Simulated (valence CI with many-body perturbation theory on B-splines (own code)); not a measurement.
## Og85+: electric-dipole lines

Computed by relativistic CI+MBPT: five valence electrons over a frozen Dirac-Fock core [Ar] 3d10, radial functions for each j: 9 s, 9 p, 8 d, 6 f, 3 g, 1 h, with the one-electron correlation potential Σ1 (screened to all orders), the two-electron term Σ2, the three-electron term Σ3, Breit, model QED; selected single and double excitations, second order for the rest (own B-spline code, finite nucleus).

No measured spectrum was set against this ion. As an estimate, large intervals hold to a few tenths of a per cent, small ones and those within an open d or f shell to about a per cent. Among the levels kept, up to 640 cm⁻¹ of a level comes from second order outside the variational space, and about a tenth of that is noise between levels of different J, which matters for small intervals. The start configuration was taken from a lighter ion of the sequence.

Lines 151 to 200 of 252 in falling wavelength, among levels below 166.08 Ry, chosen from the strongest by gf and those to the six lowest levels. Wavelengths and rates use the calculated energies. Electric multipoles are in the length gauge, E1 and E2 with the static RPA response of the core. Weak lines are less certain than strong ones. Lines between different terms over intervals too small for the method are left out, as are lines whose strength nearly cancels. The highest levels of a list are the least certain.

Levels are named by their leading jj configuration (3d3/2^4 stands for four electrons in 3d with j = 3/2), which in mixed levels can hold well under half, so a name can repeat and another be missing. Letters in brackets count levels of one name in rising energy.

```tsv
λ vac (Å)	Upper	Lower	A (s⁻¹)	S (a.u.)
20.46	(4s^2 4p1/2 4d3/2 4d5/2) J=7/2 [b]	(4s^2 4p1/2 4p3/2 4d3/2) J=7/2	2.21e+11	7.47e-03
20.12	(4s^2 4p1/2 4d3/2 4d5/2) J=7/2 [b]	(4s^2 4p1/2 4p3/2 4d3/2) J=5/2 [a]	2.05e+11	6.58e-03
19.81	(4s 4p1/2^2 4p3/2^2) J=5/2	(4s^2 4p1/2^2 4f5/2) J=5/2	1.93e+08	4.44e-06
19.25	(4s^2 4p1/2 4p3/2 4d3/2) J=5/2 [a]	(4s^2 4p1/2^2 4f7/2) J=7/2	1.22e+07	2.58e-07
18.95	(4s^2 4p1/2 4p3/2 4d3/2) J=7/2	(4s^2 4p1/2^2 4f7/2) J=7/2	1.19e+08	3.18e-06
18.89	(4s 4p1/2^2 4p3/2^2) J=3/2	(4s^2 4p1/2^2 4f5/2) J=5/2	1.42e+07	1.89e-07
18.15	(4s^2 4p1/2 4p3/2 4d3/2) J=5/2 [b]	(4s^2 4p1/2^2 4f7/2) J=7/2	3.93e+07	6.96e-07
17.20	(4s^2 4p1/2 4p3/2 4d3/2) J=5/2 [a]	(4s^2 4p1/2^2 4f5/2) J=5/2	1.89e+07	2.84e-07
17.15	(4s^2 4p1/2 4p3/2 4d3/2) J=3/2 [a]	(4s^2 4p1/2^2 4f5/2) J=5/2	3.85e+08	3.83e-06
16.96	(4s^2 4p1/2 4p3/2 4d3/2) J=7/2	(4s^2 4p1/2^2 4f5/2) J=5/2	3.35e+09	6.45e-05
16.74	(4s^2 4p1/2 4p3/2^2) J=3/2	(4s^2 4p1/2^2 4d5/2) J=5/2	5.46e+06	5.05e-08
16.54	(4s^2 4p1/2 4p3/2^2) J=5/2	(4s^2 4p1/2^2 4d5/2) J=5/2	1.36e+09	1.82e-05
16.32	(4s^2 4p1/2 4p3/2 4d3/2) J=5/2 [b]	(4s^2 4p1/2^2 4f5/2) J=5/2	2.00e+08	2.57e-06
16.23	(4s^2 4p1/2 4p3/2 4d3/2) J=3/2 [b]	(4s^2 4p1/2^2 4f5/2) J=5/2	7.44e+08	6.28e-06
14.35	(4s^2 4p1/2 4p3/2 4d5/2) J=7/2 [a]	(4s^2 4p1/2^2 4f7/2) J=7/2	3.16e+06	3.69e-08
14.22	(4s 4p1/2^2 4d3/2^2) J=3/2	(4s^2 4p1/2 4p3/2^2) J=3/2	1.30e+05	7.38e-10
14.18	(4s^2 4p1/2 4p3/2 4d5/2) J=9/2	(4s^2 4p1/2^2 4f7/2) J=7/2	2.53e+09	3.56e-05
14.06	(4s^2 4p1/2 4p3/2 4d5/2) J=5/2 [a]	(4s^2 4p1/2^2 4f7/2) J=7/2	8.52e+07	7.02e-07
14.04	(4s 4p1/2^2 4d3/2^2) J=5/2	(4s^2 4p1/2 4p3/2^2) J=3/2	2.20e+07	1.80e-07
13.82	(4s 4p1/2^2 4d3/2^2) J=1/2	(4s^2 4p1/2 4p3/2^2) J=3/2	1.25e+07	3.26e-08
13.81	(4s^2 4p1/2 4p3/2 4d5/2) J=5/2 [b]	(4s^2 4p1/2^2 4f7/2) J=7/2	6.96e+07	5.43e-07
13.79	(4s^2 4p1/2^2 5s) J=1/2	(4s^2 4p1/2 4p3/2^2) J=3/2	3.57e+07	9.22e-08
13.75	(4s^2 4p1/2 4p3/2 4d5/2) J=7/2 [b]	(4s^2 4p1/2^2 4f7/2) J=7/2	1.29e+09	1.33e-05
13.18	(4s^2 4p1/2 4p3/2 4d5/2) J=7/2 [a]	(4s^2 4p1/2^2 4f5/2) J=5/2	7.95e+07	7.19e-07
12.99	(4s^2 4p1/2 4p3/2 4d5/2) J=3/2 [a]	(4s^2 4p1/2^2 4f5/2) J=5/2	7.54e+08	3.26e-06
12.94	(4s^2 4p1/2 4p3/2 4d5/2) J=5/2 [a]	(4s^2 4p1/2^2 4f5/2) J=5/2	7.24e+09	4.65e-05
12.73	(4s^2 4p1/2 4p3/2 4d5/2) J=5/2 [b]	(4s^2 4p1/2^2 4f5/2) J=5/2	3.39e+09	2.07e-05
12.71	(4s^2 4p1/2 4p3/2^2) J=3/2	(4s^2 4p1/2^2 4d3/2) J=3/2	1.79e+06	7.25e-09
12.67	(4s^2 4p1/2 4p3/2 4d5/2) J=7/2 [b]	(4s^2 4p1/2^2 4f5/2) J=5/2	1.36e+09	1.09e-05
12.61	(4s^2 4p1/2 4p3/2 4d5/2) J=3/2 [b]	(4s^2 4p1/2^2 4f5/2) J=5/2	2.69e+08	1.07e-06
12.60	(4s^2 4p1/2 4p3/2^2) J=5/2	(4s^2 4p1/2^2 4d3/2) J=3/2	2.05e+10	1.21e-04
12.42	(4s^2 4p1/2 4p3/2^2) J=1/2	(4s^2 4p1/2^2 4d3/2) J=3/2	4.17e+07	7.90e-08
10.28	(4s 4p1/2^2 4d3/2^2) J=5/2	(4s^2 4p1/2^2 4f7/2) J=7/2	5.37e+09	1.73e-05
9.745	(4s 4p1/2^2 4d3/2^2) J=3/2	(4s^2 4p1/2^2 4f5/2) J=5/2	1.16e+09	2.12e-06
9.663	(4s 4p1/2^2 4d3/2^2) J=5/2	(4s^2 4p1/2^2 4f5/2) J=5/2	7.72e+09	2.06e-05
9.638	(4s 4p1/2^2 4p3/2 4d3/2) J=5/2 [a]	(4s^2 4p1/2^2 4d5/2) J=5/2	1.73e+09	4.59e-06
9.632	(4s 4p1/2^2 4p3/2 4d3/2) J=3/2 [a]	(4s^2 4p1/2^2 4d5/2) J=5/2	2.87e+08	5.06e-07
9.558	(4s 4p1/2^2 4p3/2 4d3/2) J=7/2	(4s^2 4p1/2^2 4d5/2) J=5/2	1.88e+11	6.49e-04
9.433	(4s 4p1/2^2 4p3/2 4d3/2) J=3/2 [b]	(4s^2 4p1/2^2 4d5/2) J=5/2	2.05e+10	3.40e-05
9.384	(4s 4p1/2^2 4p3/2 4d3/2) J=5/2 [b]	(4s^2 4p1/2^2 4d5/2) J=5/2	1.56e+10	3.81e-05
8.907	(4s^2 4p1/2 4d3/2^2) J=5/2	(4s^2 4p1/2^2 4d5/2) J=5/2	8.02e+08	1.68e-06
8.632	(4s^2 4p1/2 4d3/2^2) J=3/2	(4s^2 4p1/2^2 4d5/2) J=5/2	2.18e+10	2.77e-05
8.151	(4s 4p1/2^2 4p3/2 4d3/2) J=5/2 [a]	(4s^2 4p1/2^2 4d3/2) J=3/2	2.30e+11	3.69e-04
8.149	(4s 4p1/2^2 4p3/2 4d5/2) J=5/2 [a]	(4s^2 4p1/2^2 4d5/2) J=5/2	7.39e+12	1.18e-02
8.146	(4s 4p1/2^2 4p3/2 4d3/2) J=3/2 [a]	(4s^2 4p1/2^2 4d3/2) J=3/2	2.12e+12	2.26e-03
8.141	(4s 4p1/2^2 4p3/2 4d3/2) J=1/2 [a]	(4s^2 4p1/2^2 4d3/2) J=3/2	6.75e+10	3.59e-05
8.131	(4s 4p1/2^2 4p3/2^2) J=5/2	(4s^2 4p1/2^2 4p3/2) J=3/2	1.05e+13	1.67e-02
8.103	(4s 4p1/2^2 4p3/2 4d5/2) J=7/2 [a]	(4s^2 4p1/2^2 4d5/2) J=5/2	3.37e+12	7.08e-03
8.086	(4s 4p1/2^2 4p3/2 4d5/2) J=3/2 [a]	(4s^2 4p1/2^2 4d5/2) J=5/2	5.21e+12	5.43e-03
8.043	(4s 4p1/2^2 4p3/2 4d5/2) J=7/2 [b]	(4s^2 4p1/2^2 4d5/2) J=5/2	3.37e+13	6.92e-02
```

Time and hardware: the calculation behind this took 6.9 min on one thread of Arm Neoverse N1. The host was shared with other jobs.
